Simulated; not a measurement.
Cost and result up the ladder for cis-Co(H2O)2(tfac)2 (C10H12CoF6O6) (35 atoms). Total charge 0; quartet. Geometry: PBE-D4/def2-SVP.

```xyz
35

C    -0.550    1.840    0.497
C    -1.009    2.331    1.850
C    -1.410    2.023   -0.625
C    -1.115    1.584   -1.921
C    -2.086    1.920   -3.066
C     1.788   -1.663    1.374
C     2.818   -2.002    2.427
C     0.421   -1.974    1.606
C    -0.611   -1.741    0.681
C    -2.061   -2.020    1.119
Co    1.039   -0.092   -0.987
F    -1.502    2.770   -3.940
F    -3.233    2.493   -2.637
F    -2.413    0.797   -3.743
F    -2.690   -0.835    1.342
F    -2.146   -2.743    2.259
F    -2.744   -2.672    0.161
O     2.972    0.921   -1.200
O     1.231   -1.291   -2.815
O     0.583    1.252    0.456
O    -0.089    0.928   -2.309
O     2.224   -1.096    0.314
O    -0.526   -1.262   -0.497
H     3.353    0.271   -0.565
H     2.781    1.693   -0.629
H     0.691   -0.624   -3.299
H     0.570   -1.982   -2.603
H    -0.135    2.563    2.487
H    -1.572    1.504    2.335
H    -1.684    3.205    1.784
H    -2.353    2.562   -0.471
H     3.292   -1.065    2.788
H     3.625   -2.612    1.972
H     2.390   -2.545    3.289
H     0.150   -2.436    2.563
```

The program on 4 threads of AMD EPYC 7R13 on a shared host and a share (37 GiB) of an NVIDIA H100 80GB HBM3. Times are rough, and most runs start from the orbitals of an earlier one. ωB97X-V/def2-TZVP serves as the yardstick here, not as an exact answer. Differences are given only for rows in sets of like size (and for xTB, whose basis is part of the method), since another set adds its own error. Binding counts from free atoms at the same level (C triplet, Co quartet, F doublet, O triplet, H doublet; other spins of the atoms weren't run), without zero-point energy or a counterpoise term.

Correlated methods freeze 27 core orbitals; core or outer-core shells of Co are correlated, in sets that lack core-valence functions. The rows differ in basis, and correlated rows in double-zeta sets carry the largest basis error. Single mean-field runs in def2-TZVP are fitted with def2-universal-jkfit. No other spin state of charge 0 was run.

Run but left out: HF/STO-3G (⟨S²⟩ 4.96, where a pure state has 3.75).

Correlated methods converge slowly with the basis, most of all in double-zeta sets.

```json
{"level": "PBE-D4/def2-SVP", "functions": "399", "wall time": "7 s", "binding energy per atom (eV)": "4.81", "difference from ωB97X-V/def2-TZVP (eV)": "–"}
{"level": "PBE0-D4/def2-SVP", "functions": "399", "wall time": "7 s", "binding energy per atom (eV)": "4.62", "difference from ωB97X-V/def2-TZVP (eV)": "–"}
{"level": "MP2/def2-SVP", "functions": "399", "wall time": "7.5 s", "binding energy per atom (eV)": "4.45", "difference from ωB97X-V/def2-TZVP (eV)": "–"}
{"level": "PBE-D4/def2-TZVP (with forces)", "functions": "799", "wall time": "10 s", "binding energy per atom (eV)": "4.68", "difference from ωB97X-V/def2-TZVP (eV)": "0.18"}
{"level": "r2SCAN-D4/def2-TZVP", "functions": "799", "wall time": "13 s", "binding energy per atom (eV)": "4.53", "difference from ωB97X-V/def2-TZVP (eV)": "0.04"}
{"level": "ωB97X-V/def2-TZVP", "functions": "799", "wall time": "23 s", "binding energy per atom (eV)": "4.50", "difference from ωB97X-V/def2-TZVP (eV)": "0.00"}
{"level": "PBE0-D4/def2-TZVP", "functions": "799", "wall time": "26 s", "binding energy per atom (eV)": "4.52", "difference from ωB97X-V/def2-TZVP (eV)": "0.02"}
```
